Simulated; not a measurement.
The zinc ion Zn2+, 28 electrons, occupied as [Ne] 3s2 3p5.5 3d10 4s0.5 (fractional occupations, a model configuration). Method: Dirac Kohn-Sham, PBEsol, spin-unpolarised, spherical densities, finite nucleus; open shells fill j = l - 1/2 first; Fermi nuclear charge, rms radius 3.9283 fm; computed with a radial shooting solver on a logarithmic mesh with Libxc functionals.

Spin-orbit splittings of the eigenvalues, e(l+1/2) - e(l-1/2), with zeta = 2 splitting/(2l+1) and mean radii in bohr:

shell  occ.  splitting (eV)  zeta (eV)  <r> j=l-1/2  <r> j=l+1/2
2p        6           23.87      15.91       0.1959       0.1994
3p      5.5           3.088      2.059       0.7032       0.7138
3d       10          0.3791     0.1516       0.8481       0.8539

Timing: the calculation behind this needed 0.08 s (wall time) on one thread (processor not recorded).
